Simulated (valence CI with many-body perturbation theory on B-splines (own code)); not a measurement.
**Level structure of Hs CIV**

Computed by valence CI with perturbative core correlation (CI+MBPT): three valence electrons over a frozen Dirac-Fock core [He], a basis of 11 s, 11 p, 9 d, 7 f, 5 g, 2 h, 1 i functions for each j, with the one-electron correlation potential Σ1, the two-electron term Σ2, the three-electron term Σ3, Breit, model QED; selected CI, second order for the rest (own B-spline code, finite nucleus).

The last digits are not significant, and no measured levels were compared; by estimate large intervals hold to a few tenths of a per cent, small ones and those within an open d or f shell to about a per cent.

Levels 91 to 98 of 98, with energies above the lowest level, (2s^2 2p1/2) J=1/2. "Leading %" is the weight of the configuration and term that name the level; weights of strongly mixed levels are sums over their largest components and can fall short. In the jj column 3d3/2^4 stands for four electrons in 3d with j = 3/2.

| No. | Configuration | Term | J | E (Ry) | Leading % | Second component | g | Leading jj |
| --- | --- | --- | --- | --- | --- | --- | --- | --- |
| 91 | 2s 2p 4f | 4F | 7/2 | 2875.1 | 25 | 25 % 2s 2p 4f 4D | 1.134 | 2s 2p1/2 4f7/2 (100 %) |
| 92 | 2s 2p 4f | 2G | 9/2 | 2878.0 | 44 | 31 % 2s 2p 4f 4G | 1.144 | 2s 2p1/2 4f7/2 (100 %) |
| 93 | 2s 2p 4f | 2F | 7/2 | 2878.1 | 31 | 30 % 2s 2p 4f 4D | 1.121 | 2s 2p1/2 4f7/2 (100 %) |
| 94 | 2s 2p 4f | 2D | 5/2 | 2878.2 | 42 | 26 % 2s 2p 4f 2F | 1.100 | 2s 2p1/2 4f7/2 (100 %) |
| 95 | 2p2 4p | 2P° | 3/2 | 2886.5 | 37 | 18 % 2p2 4p 4D° | 1.314 | 2p1/2^2 4p3/2 (98 %) |
| 96 | 2p2 4d | 2D | 3/2 | 2888.3 | 44 | 31 % 2p2 4d 4F | 0.779 | 2p1/2^2 4d3/2 (98 %) |
| 97 | 2p2 4d | 2D | 5/2 | 2907.1 | 38 | 17 % 2p2 4d 4D | 1.182 | 2p1/2^2 4d5/2 (98 %) |
| 98 | 2p2 4f | 2F° | 5/2 | 2907.6 | 43 | 28 % 2p2 4f 4G° | 0.838 | 2p1/2^2 4f5/2 (98 %) |

The calculation behind this took 2.7 min on one thread of Intel Xeon Platinum 8259CL (Skylake/Cascade Lake). The host was shared with other jobs, which can slow a run.
